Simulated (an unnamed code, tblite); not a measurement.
Species of one formula, C10H16N2O2Pd (singlet), each relaxed with PBE-D4/def2-SVP in the unnamed code.

In the def2 sets Pd takes a core potential; there is no spin–orbit coupling. The xTB rows come from tblite. Correlated methods freeze 14 core orbitals; core or outer-core shells of Pd are correlated, in sets that lack core-valence functions. Single mean-field runs in def2-TZVP are fitted with def2-universal-jkfit.

A: At CCSD(T)/def2-SVP, MP2/def2-TZVP, B2PLYP/def2-TZVP the test of the restricted singlet for broken spin symmetry was undecided. B: At CCSD(T)/def2-SVP, MP2/def2-TZVP, B2PLYP/def2-TZVP the test of the restricted singlet for broken spin symmetry was undecided.

Other spin states weren't relaxed.

A:

```
atom   x (Å)   y (Å)   z (Å)
  C1  -0.162  -1.686  -2.397
  C2  -0.594  -2.998  -3.015
  C3   0.467  -0.718  -3.194
  C4   0.930   0.559  -2.763
  C5   1.588   1.476  -3.774
  C6   0.159   1.687   2.396
  C7   0.591   3.000   3.015
  C8  -0.470   0.719   3.193
  C9  -0.932  -0.558   2.762
 C10  -1.583  -1.478   3.775
 N11   0.812   0.983  -1.519
 N12  -0.814  -0.982   1.518
 O13  -0.435  -1.600  -1.134
 O14   0.433   1.602   1.134
Pd15  -0.001   0.001   0.000
 H16  -0.358  -3.056  -4.093
 H17  -0.096  -3.840  -2.489
 H18  -1.686  -3.135  -2.875
 H19   0.617  -0.968  -4.252
 H20   1.639   1.015  -4.777
 H21   2.621   1.729  -3.456
 H22   1.026   2.429  -3.858
 H23   1.180   1.920  -1.315
 H24   0.349   3.060   4.091
 H25   1.684   3.134   2.880
 H26   0.098   3.841   2.485
 H27  -0.621   0.969   4.251
 H28  -1.674  -1.000   4.767
 H29  -0.989  -2.408   3.892
 H30  -2.598  -1.775   3.437
 H31  -1.182  -1.919   1.314
```

B:

Cartesian coordinates in Å:
```
C -1.4655 2.1069 -1.5315
C -2.6328 2.5007 -2.4108
C -0.5185 3.0803 -1.1564
C 0.6185 2.8574 -0.3415
C 1.5379 4.0226 -0.0374
C -0.8532 -2.8585 0.1819
C -1.8330 -3.9497 -0.1923
C 0.2485 -3.1659 1.0046
C 1.2437 -2.2521 1.4301
C 2.3675 -2.7559 2.3123
N 0.9333 1.6785 0.1798
N 1.2568 -0.9675 1.0977
O -1.4562 0.8653 -1.2006
O -1.1386 -1.7076 -0.3134
Pd -0.0566 -0.0184 -0.0332
H -2.6198 3.5726 -2.6804
H -2.6201 1.8899 -3.3365
H -3.5830 2.2656 -1.8893
H -0.6735 4.1016 -1.5276
H 1.1928 4.9540 -0.5213
H 2.5687 3.8114 -0.3916
H 1.5933 4.2024 1.0567
H 1.7889 1.6864 0.7467
H -1.5780 -4.9246 0.2619
H -2.8539 -3.6531 0.1237
H -1.8618 -4.0572 -1.2959
H 0.3464 -4.2046 1.3459
H 2.2446 -3.8252 2.5620
H 2.4090 -2.1822 3.2617
H 3.3477 -2.6310 1.8059
H 2.0469 -0.4419 1.4888
```

**Question.** Estimate which lies lowest at each level, and how far above it the others are (kcal/mol).

**Answer.** 
```
              level    A    B
           GFN1-xTB  0.0  4.0
           GFN2-xTB  0.0  3.9
        HF/def2-SVP  0.0  3.2
       HF/def2-TZVP  0.0  2.9
    PBE-D4/def2-SVP  0.0  2.8
   PBE-D4/def2-TZVP  0.0  2.8
r2SCAN-D4/def2-TZVP  0.0  2.9
   PBE0-D4/def2-SVP  0.0  3.0
  PBE0-D4/def2-TZVP  0.0  2.9
   B2PLYP/def2-TZVP  0.0  3.0
       MP2/def2-SVP  0.0  3.2
      MP2/def2-TZVP  0.0  3.1
      CCSD/def2-SVP  0.0  3.4
   CCSD(T)/def2-SVP  0.0  3.4
```
Point groups (tolerance 0.1 Å): A not assigned, B not assigned. A and B have the same bonds, so they are conformers or stereoisomers.

Time and hardware: 20 timed runs behind this (inputs of 31 atoms) needed 1 to 2 threads of AMD EPYC 7R13, plus one NVIDIA H100 GPU for 16 of the runs. For example: PBE0-D4/def2-TZVP single point in the unnamed code (2 runs), 2.8 to 3.5 s each on one NVIDIA H100 GPU, with 2 threads; PBE-D4/def2-TZVP single point in the unnamed code (2 runs), 3.7 to 4.9 s each on one NVIDIA H100 GPU, with 2 threads; PBE0-D4/def2-SVP single point in the unnamed code (2 runs), 2.3 to 6.5 s each on one NVIDIA H100 GPU, with 2 threads; MP2/def2-TZVP single point in the unnamed code (2 runs), 4.5 to 6 s each on one NVIDIA H100 GPU, with 2 threads; CCSD(T)/def2-SVP single point in the unnamed code (2 runs), 27 to 62 s each on one NVIDIA H100 GPU, with 2 threads. Each time covers all that its run computed. The hosts and some GPUs were shared, and the unnamed code was a development build.
